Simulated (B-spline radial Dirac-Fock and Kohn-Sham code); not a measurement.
ΔSCF core binding energies without Breit or QED terms, calculated with a radial finite-basis atomic code.

A sound run for the Th⁶⁺ ion in the configuration [Xe] 4f14 5d10 6s2 6p4: The ground state converged in 10 iterations, with total energy -26503.36577 Ha, virial ratio 1.82736 and highest orbital energy -82.60 eV. ΔSCF binding energies: K (1s) 110399.3 eV, L3 (2p3/2) 16429.2 eV, M5 (3d5/2) 3414.2 eV.

A second run, with one unsound setting: The ground state converged in 9 iterations, with total energy -26502.90680 Ha, virial ratio 1.82724 and highest orbital energy -77.92 eV. ΔSCF binding energies: K (1s) 110395.3 eV, L3 (2p3/2) 16425.3 eV, M5 (3d5/2) 3410.5 eV.

```
iter   energy (Ha)        error
   1   -26495.31813048  3.29e+00
   2   -26502.31982558  2.52e-01
   3   -26502.84707648  8.76e-02
   4   -26502.89798308  3.29e-02
   5   -26502.90631941  6.69e-03
   6   -26502.90676437  1.87e-03
   7   -26502.90679634  1.62e-04
   8   -26502.90679683  2.73e-05
   9   -26502.90679683  6.13e-07
```

Problem. Which fault fits the second run best?
A. box too small
B. speed of light below Z
C. overfilled shell
D. tolerance below the noise

Solution. A. The input had rmax = 3.0: rmax squeezes the outer orbitals.
